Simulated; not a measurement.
Question: Charge is removed step by step from the 5s level of Sr+, starting from [Kr] 5s1. Method: scalar-relativistic Kohn-Sham, PBE, spin-unpolarised, spherical densities, point nucleus; computed with a radial shooting solver on a logarithmic mesh with Libxc functionals. At the starting occupation the eigenvalue is -8.348 eV. Estimate the energy to remove one whole electron from this level, the eigenvalue at the end, and how far E(n) bends from a straight line.

Answer: Delta-SCF 11.006 eV; final eigenvalue -13.595 eV; the deviation from the straight line is -0.677 eV at 0.5 electron removed, the largest on the grid computed. Slater's transition state (half an electron removed) gives 10.986 eV. Integrating minus the eigenvalue over the occupation (Janak's theorem) gives 11.000 eV. In this scalar-relativistic scheme the density is built from large components alone, so the theorem holds only approximately. The mean slope of the eigenvalue, de/dn, is 5.25 eV per electron. Ionisation energy of Sr+ in the NIST Atomic Spectra Database: 11.030 eV (measured).

Beside tabulated values, note that spin-unpolarised runs miss the spin-polarisation part of the exchange energy of open shells.

Run times: 5 timed runs behind this took 0.07 to 0.08 s of wall time each (median 0.07 s), on one thread (processor not recorded).
